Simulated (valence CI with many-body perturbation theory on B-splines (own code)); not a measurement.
## Basis-set convergence for Md³⁷⁺

Computed by valence CI with perturbative core correlation (CI+MBPT): four valence electrons over a frozen Dirac-Fock core [Kr] 4d10 4f14, radial functions for each j: 9 s, 9 p, 8 d, 6 f, 3 g, 1 h, with the one-electron correlation potential Σ1 (screened to all orders), the two-electron term Σ2, the three-electron term Σ3, Breit, model QED; selected single and double excitations, second order for the rest, scaled by the run's own slope (own B-spline code, finite nucleus).

No measured spectrum was set against this ion. As an estimate, large intervals hold to a few tenths of a per cent, small ones and those within an open d or f shell to about a per cent. The list stops below the first excitations out of the core.

The reference run has the lowest level (5s^2 5p1/2^2) J=0 and an ionisation energy of 1453.60 eV. Its largest variational space holds 14975 state functions.

Levels are named by their leading jj configuration (3d3/2^4 stands for four electrons in 3d with j = 3/2), which in mixed levels can hold well under half, so a name can repeat and another be missing.

Changed runs:
A. basis 6 s, 6 p, 5 d, 3 f, 1 g
B. basis 5 s, 5 p, 4 d, 2 f

Excitation energies of the reference run in cm⁻¹, and shifts in cm⁻¹:

| Level | Reference | A | B |
| --- | --- | --- | --- |
| (5s^2 5p1/2 5p3/2) J=1 | 1043470 | -159 | -419 |
| (5s^2 5p1/2 5p3/2) J=2 | 1068020 | -67 | -64 |
| (5s 5p1/2^2 5p3/2) J=2 | 1738730 | -177 | -344 |
| (5s 5p1/2^2 5p3/2) J=1 | 1820380 | -38 | +104 |
| Ionisation energy (eV) | 1453.60 | -0.05 | -0.14 |

Timing: 3 timed runs behind this took 66 to 89 s of wall time each, on one thread of Arm Neoverse V1. The hosts were shared with other jobs, which can slow a run.
